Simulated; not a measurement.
Harmonic frequencies (cm⁻¹) at PBE0-D4/def2-TZVP from the program: 88, 169, 181, 443, 568, 613, 637, 658, 740, 812, 821, 852, 994, 1007, 1079, 1264, 1269, 1450, 1454, 1464, 2171, 3068, 3097, 3159, 3169, 3176, 3558.

Which molecule is it?
A. `C=[C](N)[GeH3]`
B. `[CH3][GeH]1[CH2][NH]1`
C. `C[CH2][Ge][NH2]`
D. `N=C[CH2][GeH3]`

B.

Wall times of runs on species here: PBE0-D4/def2-TZVP vibrational analysis (4 runs), 77 s to 2.6 min each. They ran on 4 threads of various AMD EPYC, Arm Neoverse and Intel Xeon processors. Shared hosts; development build.
